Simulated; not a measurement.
Basis sets compared for Ga(NMe3)F3 (C3H9F3GaN). Charge 0, multiplicity 1. Geometry PBE-D4/def2-SVP. The program on 4 threads of AMD EPYC on a shared host; times are rough, and most runs start from earlier orbitals.

```xyz
17

Ga   -0.410   -0.023   -1.838
N     0.040    0.002    0.180
C     0.987   -1.109    0.431
C     0.652    1.319    0.476
C    -1.232   -0.187    0.915
H     1.272   -1.151    1.505
H     1.887   -0.957   -0.194
H     0.506   -2.059    0.131
H     1.558    1.437   -0.148
H    -0.068    2.114    0.204
H     0.918    1.398    1.552
H    -1.926    0.630    0.640
H    -1.682   -1.149    0.604
H    -1.059   -0.184    2.013
F    -1.123   -1.645   -1.992
F     1.210    0.209   -2.537
F    -1.530    1.356   -1.939
```

Binding counts from free atoms (Ga doublet, N quartet, C triplet, H doublet, F doublet) in the same basis, without a counterpoise term.

| level | functions | energy (Eh) | HOMO (eV) | LUMO (eV) | binding per atom (eV) | wall time |
| --- | --- | --- | --- | --- | --- | --- |
| PBE-D4/def2-SVP | 175 | -2397.6234 | -7.54 | -0.99 | 4.05 | 8.5 s |
| PBE0-D4/def2-SVP | 175 | -2397.6916 | -9.15 | 0.00 | 3.96 | 12 s |

Question: Estimate the rows for PBE-D4/def2-TZVP (with forces), PBE0-D4/def2-TZVP.

Answer: 
| level | functions | energy (Eh) | HOMO (eV) | LUMO (eV) | binding per atom (eV) | wall time |
| --- | --- | --- | --- | --- | --- | --- |
| PBE-D4/def2-TZVP (with forces) | 319 | -2398.4375 | -7.69 | -1.29 | 4.00 | 21 s |
| PBE0-D4/def2-TZVP | 319 | -2398.4983 | -9.20 | -0.28 | 3.92 | 25 s |
